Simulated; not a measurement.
Mean bond length (Å) of eight silicon and germanium compounds: PBE-D3(BJ) beside B3LYP-D3(BJ), computed with an electronic-structure code for isolated molecules in the bases named; differences from unrounded values. The eight are the first of their class met in an unordered collection, after screening for sound electronic states; none was chosen by its value. Each level has its own optimised geometry.

```csv
molecule,basis,B3LYP-D3(BJ),PBE-D3(BJ),difference
"CH6O2Si2, SMILES O=C[SiH2]O[SiH3]",def2-SVP,1.503,1.516,0.013
"Si(F)(Cl)2(OMe) (CH3Cl2FOSi), SMILES O([Si](F)(Cl)Cl)C",def2-SVP,1.506,1.514,0.009
"C3H7FSi2, SMILES C#C[SiH2][C@@H]([SiH3])F",def2-SVP,1.492,1.502,0.010
"C₂H₄ClFOSi, SMILES F[Si@@H](Cl)C(=O)C",def2-SVP,1.458,1.467,0.009
"chloro(chlorosilyloxy)silane (Cl₂H₄OSi₂), SMILES O([SiH2]Cl)[SiH2]Cl",def2-SVP,1.673,1.685,0.012
"C₂H₉FOSi₂, SMILES OCC[SiH2][SiH2]F",def2-SVP,1.443,1.452,0.009
"C4H8OSi, SMILES C(=O)CC([SiH3])=C",def2-SVP,1.344,1.352,0.009
"C4H5ClSi, SMILES C([Si@@H](C=C)Cl)#C",def2-SVP,1.418,1.426,0.008
```

PBE-D3(BJ) lies below B3LYP-D3(BJ) in 0 and above it in 8 of the eight; the mean signed difference is 0.010 and the largest 0.013 Å.
